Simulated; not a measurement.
A nudged elastic band was laid between two geometries of BF2H + H2S (7 atoms, charge 0, multiplicity 1).

Computed with RKS B3LYP-D4/def2-SVP.

| Quantity | Value |
| --- | --- |
| movable images | 7 |
| climbing image | yes |
| spring | 5.0 eV/Å² |
| optimiser | quadratic models (default) |
| start path | through a guess of the saddle point |
| force threshold | 0.03 eV/Å |
| iteration limit | 60 |
| end points | relaxed |

Image 0:

```xyz
7
Properties=species:S:1:pos:R:3
B 0.067 0.379 -0.051
H 0.317 0.849 1.024
F 0.997 0.267 -0.981
F -1.182 0.109 -0.398
S 0.369 -2.412 1.037
H -0.375 -2.818 -0.018
H -0.730 -2.211 1.800
```

Image 8:

```xyz
7
Properties=species:S:1:pos:R:3
B 0.162 -0.650 -0.569
H -0.435 0.332 2.389
F 1.150 0.218 -0.690
F -1.076 -0.224 -0.752
S 0.541 -2.374 -0.167
H -0.750 -2.775 -0.162
H -0.128 -0.364 2.364
```

What changes between the two ends?

Bonds broken: B1–H2, S5–H7. Bonds formed: B1–S5, H2–H7. BF2H + H2S becomes BF2HS + H2.

Give the energies along the band, and the barrier.

It converged. The highest image is number 5 of 0 to 8, 1.35 eV above the first end and 1.62 eV above the last; the last end lies 0.27 eV below the first. A vibrational analysis at the climbing image gives one clearly imaginary mode, 1096i cm⁻¹: a first-order saddle point. The orbitals stay closed-shell, which can raise the energy where a bond breaks towards radicals; this wasn't checked here.

| image | path coordinate (Å) | energy (eV) | B1–H2 (Å) | S5–H7 (Å) | B1–S5 (Å) |
| --- | --- | --- | --- | --- | --- |
| 0 | 0.00 | 0.00 | 1.20 | 1.35 | 3.01 |
| 1 | 0.63 | 0.00 | 1.20 | 1.35 | 3.03 |
| 2 | 1.25 | 0.01 | 1.20 | 1.35 | 3.02 |
| 3 | 1.88 | 0.08 | 1.20 | 1.35 | 2.92 |
| 4 | 2.51 | 0.43 | 1.21 | 1.37 | 2.57 |
| 5 | 3.13 | 1.35 | 1.36 | 1.67 | 2.08 |
| 6 | 3.83 | 0.23 | 1.97 | 2.28 | 1.85 |
| 7 | 4.52 | -0.21 | 2.57 | 2.84 | 1.81 |
| 8 | 5.22 | -0.27 | 3.17 | 3.30 | 1.81 |

What is the geometry of the highest image?


```xyz
7
Properties=species:S:1:pos:R:3:forces:R:3
B 0.013 -0.260 0.056 0.00 0.00 0.00
H -0.226 0.057 1.353 0.00 0.00 0.00
F 1.115 0.390 -0.340 0.00 0.00 0.00
F -1.134 -0.126 -0.626 0.00 0.00 0.00
S 0.473 -2.265 0.364 0.00 0.00 0.00
H -0.820 -2.659 0.284 0.00 0.00 0.00
H 0.041 -0.974 1.323 0.00 0.00 0.00
```

What are the harmonic wavenumbers there?

1096i, 228, 299, 336, 511, 686, 753, 902, 1047, 1227, 1287, 1396, 1678, 2015, 2673 cm⁻¹.

Run time: 8.9 min on 1 thread of Arm Neoverse V1 (shared host), peak memory 0.17 GiB.
